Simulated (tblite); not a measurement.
Species: C4H7F2NSi.
SMILES with atom numbers: `[CH3:1][CH2:2][C@@:3]([F:4])([C:5]#[N:6])[SiH2:7][F:8]` (hydrogens: H9, H10, H11 on C1; H12, H13 on C2; H14, H15 on Si7)

Computed with GFN2-xTB (tblite), gas phase: L-BFGS steps from a force-field or distance-geometry start until the largest atomic force falls under 0.01 eV/Å.

Geometry at step 46:
```
atom  x, y, z in Å
C1      1.7605    0.0218    0.1664
C2      0.6783   -0.5167   -0.7644
C3     -0.7115   -0.5680   -0.1096
F4     -1.5444   -1.3061   -0.9660
C5     -0.6494   -1.2359    1.1688
N6     -0.5582   -1.7045    2.2081
Si7    -1.5519    1.1953    0.0168
F8     -0.9541    2.0228   -1.2277
H9      1.3472    0.7628    0.8479
H10     2.2103   -0.7636    0.7714
H11     2.5630    0.4996   -0.3909
H12     0.5819    0.1073   -1.6549
H13     0.9432   -1.5237   -1.0885
H14    -2.9802    1.1272   -0.2220
H15    -1.1391    1.8898    1.2228
```

**Question.** What forces act on the atoms?

**Answer.** 
```tsv
atom	Fx (eV/Å)	Fy (eV/Å)	Fz (eV/Å)
C1	0.053	0.129	0.143
C2	0.048	0.021	0.017
C3	-0.053	0.110	-0.039
F4	-0.035	-0.024	0.053
C5	0.065	0.141	-0.072
N6	-0.064	-0.030	-0.027
Si7	0.006	-0.032	0.079
F8	0.007	-0.055	0.088
H9	-0.013	0.073	-0.006
H10	-0.148	-0.051	-0.015
H11	-0.063	-0.054	-0.106
H12	0.102	-0.009	-0.015
H13	-0.021	-0.080	-0.063
H14	0.055	-0.131	-0.016
H15	0.062	-0.008	-0.021
```

The largest, 0.20 eV/Å, acts on C1; the rms over all components is 0.069 eV/Å. The forces sum to zero within rounding, as they must for an isolated molecule in no field.

**Question.** Give the force on C1 in Eh/bohr and in nN.

**Answer.** 0.200 eV/Å ÷ 51.422 = 0.00388 Eh/bohr, and 0.200 eV/Å × 1.602 = 0.32 nN.

**Question.** How far is this geometry from the end of the optimisation?

**Answer.** 0.090 eV above it, and 0.319 Å rms away after alignment. The bonds farthest from their final lengths, with half the difference of the two atoms' forces along the bond (positive lengthens):

```tsv
bond	now (Å)	final (Å)	force along bond (eV/Å)
C3–Si7	1.957	1.941	-0.07
C2–C3	1.537	1.533	+0.03
C1–C2	1.526	1.522	+0.06
C2–H13	1.091	1.094	+0.05
Si7–F8	1.610	1.608	-0.01
C3–C5	1.444	1.442	-0.02
```

The angle farthest from its final value is C3–Si7–H14, 111.7° against 108.1°.

The cost below is that of the whole relaxation. On one thread of an Arm Neoverse V1, on a shared host, this took 0.76 s of wall time.
